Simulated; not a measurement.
Reactions of CH₇BOSi, SMILES `C[SiH2]BO`.

Calculated with an electronic-structure code (gas phase, PBE0-D4/def2-TZVP geometries, no zero-point term in ΔE). CBS: MP2 limit from def2 TZ/QZ plus the TZ coupled-cluster correction, frozen cores. This one scheme is used for every species. DFT in def2-TZVPP. def2 core potentials past Kr. For Se, Te outer-core shells are correlated without core-valence functions, which leaves a few kJ/mol of doubt a bond. Scalar relativity is left out up to krypton. Each species was taken in one conformer, which may not be the lowest.

```
                                                     reaction  CCSD(T)/CBS(def2) (kJ/mol)
`C[SiH2]BO` + `O[SiH2][SiH3]` → `OBO[SiH2][SiH3]` + `C[SiH3]`                        -169
                        `C[SiH2]BO` + BH₃ → `BB[SiH2]C` + H₂O                         120
     `C[SiH2]BO` + `[NH2][AlH2]` → `OB[NH][AlH2]` + `C[SiH3]`                           ?
                   `C[SiH2]BO` + H₂Te → `C[SiH2][TeH]` + `BO`                         -92
                    `C[SiH2]BO` + `OCS` → `OBSCO` + `C[SiH3]`                           ?
                `C[SiH2]BO` + `C#CSS` → `C#CSS[SiH2]C` + `BO`                         -91
             `C[SiH2]BO` + `CC[SeH]` → `CC[Se]C` + `OB[SiH3]`                          39
           `C[SiH2]BO` + `O=C[SeH]` → `C[SiH2][Se]C=O` + `BO`                           ?
                      `C[SiH2]BO` + `BS` → `OBBS` + `C[SiH3]`                          -4
                      `C[SiH2]BO` + `PS` → `C[SiH2]SP` + `BO`                         -91
```

Task: Fill in the missing values. (Best estimate.)

Result: The calculation gave: `C[SiH2]BO` + `[NH2][AlH2]` → `OB[NH][AlH2]` + `C[SiH3]`: -129.9 kJ/mol; `C[SiH2]BO` + `OCS` → `OBSCO` + `C[SiH3]`: -112.2 kJ/mol; `C[SiH2]BO` + `O=C[SeH]` → `C[SiH2][Se]C=O` + `BO`: -93.1 kJ/mol.

Largest T1 diagnostic: 0.016, for `OBBS`.

Wall-clock times of runs on species here (3 to 12 atoms): PBE0-D4/def2-TZVPP single point (25 runs), 0.2 to 4.3 s each on 2 to 4 threads, plus one NVIDIA H100 GPU for one of the runs; PBE0-D4/def2-TZVP vibrational analysis (22 runs), 0.8 s to 3.5 min each on 2 to 4 threads. They ran on various AMD EPYC, Arm Neoverse and Intel Xeon processors (where recorded). Some hosts and some GPUs were shared, and the program was a development build.
